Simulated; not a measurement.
`F[SiH2][CH2][AlH2]` + `C[SeH]` → `C[Se][AlH2]` + `C[SiH2]F` at 500 K and 1 bar (ligand exchange at the Al–C bond).

Program: an electronic-structure code. Geometries: PBE0-D4/def2-TZVP. ΔE: electronic, gas phase. CCSD(T)/CBS adds triple-zeta CCSD(T) − MP2 to the extrapolated MP2 energy (def2 sets, frozen cores). For Se outer-core shells are correlated without core-valence functions, which leaves a few kJ/mol of doubt a bond. Scalar relativity is left out up to krypton. Each species was taken in one conformer, which may not be the lowest.

```csv
species,CCSD(T)/CBS energy (Eh),H − E (kJ/mol),S (J/(mol·K))
`F[SiH2][CH2][AlH2]`,-672.60811,203.4,415.5
`C[SeH]`,-2441.15625,142.1,299.3
`C[Se][AlH2]`,-2683.80327,173.4,375.1
`C[SiH2]F`,-430.00374,180.6,331.4
```

H − E and S are ideal-gas, rigid-rotor, harmonic terms from PBE0-D4/def2-TZVP, for one conformer and one mirror image of each species. 1 Eh = 2625.50 kJ/mol, R = 8.31446 J/(mol·K).

**Question.** By hand: ΔE, ΔH, ΔS and ΔG.

**Answer.** ΔE = (-2683.80327) + (-430.00374) − (-672.60811) − (-2441.15625) = -0.04265 Eh = -112.0 kJ/mol. Δ(H − E) = 173.4 + 180.6 − 203.4 − 142.1 = 8.5, so ΔH = -103.5 kJ/mol. ΔS = 375.1 + 331.4 − 415.5 − 299.3 = -8.3 J/(mol·K). ΔG = -103.5 − 500 × (-8.3)/1000 = -99.3 kJ/mol.

**Question.** By hand: the equilibrium constant, and the temperature at which ΔG would vanish if ΔH and ΔS stayed fixed.

**Answer.** log₁₀ K = −ΔG/(RT ln 10) = 10.4. ΔG = 0 at ΔH/ΔS = 12470 K, far beyond where these terms or the molecules hold.

The number of gas molecules stays the same, so ΔS is small and ΔH decides. A doubt of 5 kJ/mol in ΔE shifts log₁₀ K by 0.5 here. Other conformers and mirror images would add mixing entropy, several J/(mol·K) or more a flexible species. Modes under 60 cm⁻¹, often nearly free rotors, make the harmonic entropy too high. These are equilibria of isolated gas molecules and say nothing of rates. Largest T1 diagnostic: 0.011 (customary marks: 0.02 for closed shells, 0.045 for open ones).

Wall-clock times of runs on species here (6 to 10 atoms): PBE0-D4/def2-TZVP relaxation (4 runs), 9.5 to 46 s each; PBE0-D4/def2-TZVP vibrational analysis (4 runs), 43 s to 2.9 min each. They ran on 2 threads of AMD EPYC 7R13 or Arm Neoverse V1 (where recorded). Some hosts were shared, so the times are rough. The program was a development build.
